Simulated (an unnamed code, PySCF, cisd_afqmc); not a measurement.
System: C₂H₂Cl₂, charge 0, singlet. C2H2Cl2 (SMILES Cl/C=C\Cl).
B3LYP-D3(BJ)/def2-TZVP minimum from the unnamed code:
```
C
C 1 1.3247
H 1 1.0801 2 120.58
H 2 1.0801 1 120.58 3 0.00
Cl 2 1.7206 4 114.38 1 180.00
Cl 1 1.7206 3 114.38 2 180.00
```
Charge 0, spin multiplicity 1.

Atomisation energy term by term, kcal/mol (programs: unnamed code, cisd_afqmc). UHF or UKS for unpaired electrons; spin-orbit terms are left out. Cores are frozen in correlated methods. Rows without X2C or -DK are non-relativistic. The Monte Carlo rows (phaseless AFQMC, CISD trial, step 0.005/hartree) carry one-sigma bars that omit the constraint's bias. Outlying blocks are dropped, and bars are widened where a walk drifts. Over all cases where full CI ran beside it in this data, AFQMC minus full CI had a median of +0.1 mEh and passed +0.4 mEh in a tenth of the cases. CBS(X,Y): correlation extrapolated as X^-3, Hartree-Fock from the larger set. A bracket is a step between two methods taken in the basis named. 'core' is core correlation in cc-pwCVTZ (1s frozen past Ne), 'X2C' scalar relativity in cc-pVTZ-DK, both at CCSD(T). For partners of very few electrons the exact lower level stands in for a higher one.

| term | basis | kcal/mol |
|---|---|---|
| Hartree-Fock | cc-pV(Q+d)Z | 366.05 |
| CCSD correlation | CBS(cc-pV(T+d)Z,cc-pV(Q+d)Z) | 140.33 |
| (T) | CBS(cc-pV(T+d)Z,cc-pV(Q+d)Z) | 13.83 |
| CCSDT(Q) - CCSD(T) | cc-pV(D+d)Z | 0.58 |
| core correlation | cc-pwCVTZ | 2.65 |
| scalar relativity | X2C, cc-pVTZ-DK | -0.75 |
| minus zero-point energy | Hessian by PySCF at B3LYP-D3(BJ)/def2-TZVP | -21.37 |
| sum: D0 |  | 501.3 |

The step beyond CCSD(T) by other levels: AFQMC/CISD in cc-pV(T+d)Z 1.49 ± 0.29 kcal/mol.
